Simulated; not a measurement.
The structure below was handed to an optimiser as a first guess. [BH4O3]+ (intended: SMILES OB(O)[OH2+]), positions of B2 and O3 exchanged; pre-relaxed with PBE/def2-TZVP. The geometry shown is the pre-relaxed one.

```xyz
8

O      1.1638    -0.9599    -0.3982
B     -0.1034     0.9045     0.0520
O      1.1511     0.4863    -0.1743
O     -1.0975    -0.1574     0.0757
H      2.0791    -1.1704    -0.1080
H     -0.4242     2.0306     0.2277
H     -0.7258    -1.0794     0.0130
H     -2.0431    -0.0545     0.3121
```
Charge +1, spin multiplicity 1.

What does the optimisation end at, by frozen-core MP2/def2-TZVP, restricted?

After 10 energy evaluations the energy has fallen by 0.34 kcal/mol and it keeps the bonding that the shown geometry already has, SMILES OOB[OH2+], which is not the intended one. The end point (C1): minimum.

Final geometry:
Bond lengths (Å): O1–O3 1.448, O1–H5 0.975, B2–O3 1.337, B2–O4 1.454, B2–H6 1.174, O4–H7 0.983, O4–H8 0.974; angles (°): O3–O1–H5 99.8, O3–B2–O4 115.4, O3–B2–H6 125.6, O4–B2–H6 119.0, O1–O3–B2 109.4, B2–O4–H7 118.0, B2–O4–H8 124.8, H7–O4–H8 117.1.

Another start of this set ends 115.3 kcal/mol lower at this level (the intended structure, SMILES OB(O)[OH2+]; C1). Bonds are judged by distance (1.2 times the sum of covalent radii, 1.32 for bridging hydrogen, 1.5 where pieces are held stiffly; atoms across a flat four-ring of two O, N, S or halogen bridges, and doubly bridged s-block atoms, are not joined).
